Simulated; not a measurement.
Computed with an electronic-structure code on PBE0-D4/def2-TZVP structures; ΔE is electronic, products minus reactants. CCSD(T)/CBS adds triple-zeta CCSD(T) − MP2 to the extrapolated MP2 energy (def2 sets, frozen cores). This one scheme is used for every species. DFT in def2-TZVPP. For Br, Ga outer-core shells are correlated without core-valence functions, which leaves a few kJ/mol of doubt a bond. Scalar relativity is left out up to krypton. One conformer a species, not always the lowest.

Consider the hydrogenolysis of a Ga–Br bond: `C[SiH2][GaH][Br]` + H₂ → `C[SiH2][GaH2]` + HBr.

CCSD(T)/CBS gives +136.0 kJ/mol.

(1) Another level gave +127.5 kJ/mol. Which?
A. CAM-B3LYP/def2-TZVPP
B. BHLYP-D4/def2-TZVPP
C. HF/def2-TZVPP
D. PBE-D4/def2-TZVPP

Largest T1 diagnostic among the species: 0.012.

Answers

(1) C. HF/def2-TZVPP 127.5, PBE-D4 133.6, BHLYP-D4 137.9, CAM-B3LYP 123.1 kJ/mol.

Leaving LDA and LC-ωPBE aside and taking each functional with its dispersion term where it has one, the values, not all of them listed here, spread over 15.5 kJ/mol, from B97M-V to r2SCAN-D4. At CCSD(T), def2-SVP lies −13.3 kJ/mol from the extrapolated value and def2-TZVPP −4.9 kJ/mol. The D4 term adds +8.3 kJ/mol with B3LYP and +4.6 kJ/mol with PBE0; it sums over pairs of atoms, weighted by their polarisabilities, and B3LYP, whose exchange is more repulsive, gets the larger term.

CCSD(T)/CBS has its own doubt, a few kJ/mol and more with outer-core shells, so smaller differences from it don't rank the levels.

B3LYP here is the variant with VWN-RPA as its local correlation; programs differ in this.

Wall-clock times of runs on species here (2 to 10 atoms): PBE-D4/def2-TZVPP single point (4 runs), 0.1 to 3.9 s each; r2SCAN-D4/def2-TZVPP single point (4 runs), 0.2 to 8 s each; B97M-V/def2-TZVPP single point (4 runs), 0.15 to 16 s each; PBE0-D4/def2-TZVP vibrational analysis (4 runs), 0.15 s to 3.1 min each. They ran on 2 to 4 threads of various AMD EPYC and Arm Neoverse processors (where recorded). Some hosts were shared, so the times are rough. The program was a development build.
